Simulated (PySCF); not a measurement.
O₂Ti (SMILES [O]=[Ti]=[O]), singlet, at a GFN2-xTB geometry (such geometries of metal compounds can be far from the true shape).

Here is a job for PySCF.
```python
from pyscf import gto, scf, dft

mol = gto.Mole()
mol.atom = '''
    Ti    0.238994    0.045731    0.286556
    O     0.695269    0.116723   -1.276621
    O    -1.352503   -0.242482    0.488593
'''
mol.basis = 'sto-3g'
mol.charge = 0
mol.spin = 0
mol.verbose = 4
mol.build()

mf = dft.RKS(mol)
mf.xc = 'blyp'
mf.grids.atom_grid = (99, 590)
mf.grids.prune = None
mf.kernel()
```

What does this run give for the dipole moment, Mulliken (on the basis functions themselves) charges in atom order, HOMO energy, number of basis functions, HOMO-LUMO gap?


* **dipole moment**: 4.18 D
* **Mulliken (on the basis functions themselves) charges in atom order**: Ti1 0.41, O2 -0.20, O3 -0.20
* **HOMO energy**: -1.53 eV
* **number of basis functions**: 28
* **HOMO-LUMO gap**: 0.29 eV
